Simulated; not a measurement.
Results of a calculation; reference values are marked as such.
Species: Ce2+. Configuration: [Xe] 4f1 6s1 (not the ground configuration). Level of theory: scalar-relativistic Kohn-Sham, exchange-only PBE, spin-unpolarised, spherical densities, finite nucleus; Fermi nuclear charge, rms radius 4.8771 fm (a radial shooting solver on a logarithmic mesh with Libxc functionals).

Normalised radial functions P(r) = r R(r), r in bohr:

r	4s
0.002903	0.1918
0.004543	0.2579
0.007168	0.3243
0.01122	0.3564
0.0177	0.2937
0.02771	0.0671
0.04371	-0.3182
0.06842	-0.5756
0.108	-0.2078
0.169	0.6642
0.2666	0.6129
0.4172	-0.8565
0.6583	-1.4336
1.039	-0.5525
1.626	-0.0586
2.565	-0.0010
4.015	0.0000
6.334	0.0000
9.914	0.0000

4s: eigenvalue -294.91 eV, 3 radial nodes at r = 0.0303, 0.121, 0.329 bohr, <r> = 0.637 bohr, 90 % of the charge inside 0.915 bohr.

Timing: the calculation behind this needed 0.13 s on one thread (processor not recorded).
